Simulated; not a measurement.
Program: an electronic-structure code. Geometries: PBE0-D4/def2-TZVP. ΔE: electronic, gas phase. CCSD(T)/CBS adds triple-zeta CCSD(T) − MP2 to the extrapolated MP2 energy (def2 sets, frozen cores). This one scheme is used for every species. Functionals use def2-TZVPP. One conformer a species, not always the lowest.

Reaction (ligand exchange at the Si–S bond): `[SiH3][SiH2]S` + `BNC` → `BN(C)[SiH2][SiH3]` + H₂S

`[SiH3][SiH2]S`:

Z-matrix (Å, degrees):
```
Si
Si 1 2.338
H 1 1.487 2 109.5
H 1 1.486 2 110.0 3 119.9
H 1 1.486 2 110.0 3 -119.8
S 2 2.143 1 106.2 3 -179.6
H 2 1.488 1 110.6 3 60.1
H 2 1.488 1 110.6 3 -59.3
H 6 1.344 2 95.4 1 -179.6
```

`BNC`:

Z-matrix (Å, degrees):
```
C
N 1 1.444
H 1 1.090 2 109.0
H 1 1.094 2 111.6 3 119.5
H 1 1.094 2 111.6 3 -119.5
B 2 1.383 1 126.9 3 0.1
H 2 1.008 1 113.9 3 -179.9
H 6 1.197 2 118.8 1 180.0
H 6 1.199 2 118.9 1 -0.0
```

`BN(C)[SiH2][SiH3]`:

Z-matrix (Å, degrees):
```
C
N 1 1.458
H 1 1.095 2 111.0
H 1 1.090 2 109.8 3 120.1
H 1 1.094 2 111.0 3 -119.9
Si 2 1.758 1 115.8 3 60.0
B 2 1.393 1 121.8 3 -120.0
Si 6 2.336 2 112.2 1 -180.0
H 6 1.492 2 108.4 1 -57.4
H 6 1.492 2 108.4 1 57.4
H 7 1.200 2 119.4 1 180.0
H 7 1.199 2 119.8 1 -0.0
H 8 1.486 6 111.3 2 61.3
H 8 1.486 6 111.3 2 -61.3
H 8 1.490 6 107.3 2 180.0
```

H₂S:

```xyz
3

S    -0.040   -0.259   -0.561
H     0.113    1.001   -0.129
H    -0.073   -0.742    0.690
```

| level | ΔE (kJ/mol) | difference from CCSD(T)/CBS |
| --- | --- | --- |
| r2SCANh-D4 | 26.5 | 7.0 |
| r2SCAN0-D4 | 26.1 | 6.6 |
| BHLYP-D4 | 20.0 | 0.5 |
| PBE0 | 33.6 | 14.1 |
| r2SCANh | 28.5 | 9.0 |
| r2SCAN0 | 28.2 | 8.7 |
| CAM-B3LYP | 24.2 | 4.7 |
| LC-ωPBE | 28.4 | 8.9 |
| HF/def2-SVP | 27.3 | 7.8 |
| CCSD/def2-SVP | 19.3 | -0.2 |
| CCSD(T)/def2-SVP | 18.0 | -1.5 |
| CCSD(T)/def2-TZVPP | 16.1 | -3.4 |
| MP2/def2-QZVPP | 18.8 | -0.7 |
| SCS-MP2/def2-QZVPP | 18.4 | -1.1 |
| HF/CBS(def2) | 24.7 | 5.2 |
| MP2/CBS(def2) | 20.5 | 1.0 |
| CCSD(T)/CBS | 19.5 | 0 |

Task: What do rigid-rotor, harmonic-oscillator terms from PBE0-D4/def2-TZVP frequencies (298.15 K, 1 bar) make of the CCSD(T)/CBS value? (An estimate is asked.)

Result: the program gave: ΔZPE = -10.2 kJ/mol, ΔH = +10.8 kJ/mol, ΔS = -24 J/(mol·K), ΔG = +18.0 kJ/mol.

Largest T1 diagnostic among the species: 0.013.

The D4 term adds −8.7 kJ/mol with B3LYP and −5.0 kJ/mol with PBE0; it sums over pairs of atoms, weighted by their polarisabilities, and B3LYP, whose exchange is more repulsive, gets the larger term. From BLYP to BHLYP (50 % exact exchange), in def2-TZVPP and without D4, ΔE moves by −6.5 kJ/mol. Leaving LDA and LC-ωPBE aside and taking each functional with its dispersion term where it has one, the values, not all of them listed here, spread over 10.9 kJ/mol, from CAM-B3LYP-D4 to PBE-D4. LDA lies −11.8 kJ/mol from PBE without D4.

B3LYP here is the variant with VWN-RPA as its local correlation; programs differ in this.

CCSD(T)/CBS has its own doubt, a few kJ/mol and more with outer-core shells, so smaller differences from it don't rank the levels.

Wall-clock times of runs on species here (3 to 15 atoms): CCSD(T)/def2-SVP single point (4 runs), 0.15 to 8.5 s each; CAM-B3LYP-D4/def2-TZVPP single point (4 runs), 0.25 to 5.5 s each; B3LYP-D4/def2-TZVPP single point (4 runs), 0.25 to 8 s each; BHLYP-D4/def2-TZVPP single point (4 runs), 0.85 to 75 s each; PBE0-D4/def2-TZVP relaxation (4 runs), 0.6 to 34 s each; PBE0-D4/def2-TZVP vibrational analysis (4 runs), 2.9 s to 4.5 min each. They ran on 2 to 4 threads of Arm Neoverse V1 or Arm Neoverse V2 (where recorded). Some hosts were shared, so the times are rough. The program was a development build.
